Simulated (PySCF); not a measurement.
H$_{3}$Cl$_{2}$GaN, doublet, at a GFN2-xTB geometry of the parent state (such geometries of metal compounds can be far from the true shape) (a state made from the parent by changing its charge; the spin is typed, not shown lowest).

PySCF was given this input:
```python
from pyscf import gto, scf, dft

mol = gto.M(
    atom='''
Ga    0.00064622    0.02878830    0.00937560
Cl    1.41128155    0.96939965   -1.16019226
Cl   -1.44280685    0.27352527    1.45798678
N     0.04941118   -2.09223287   -0.50665912
H    -0.47621186   -2.27939540   -1.36850992
H    -0.36177471   -2.67601614    0.22996377
H     1.00800585   -2.42111962   -0.66799016
''',
    basis='3-21g',
    spin=1,
    verbose=4,
)

mf = dft.UKS(mol)
mf.xc = 'lda,vwn'
mf.kernel()
mf.analyze()
```

Q: What is the computed nuclear repulsion energy (PySCF with SVWN5/3-21G)?

A: 443.0982 Eh

Q: Give the HOMO energy at the level SVWN5/3-21G.

A: -2.50 eV

These values belong to the state on which the SCF converged, which isn't shown to be the lowest.
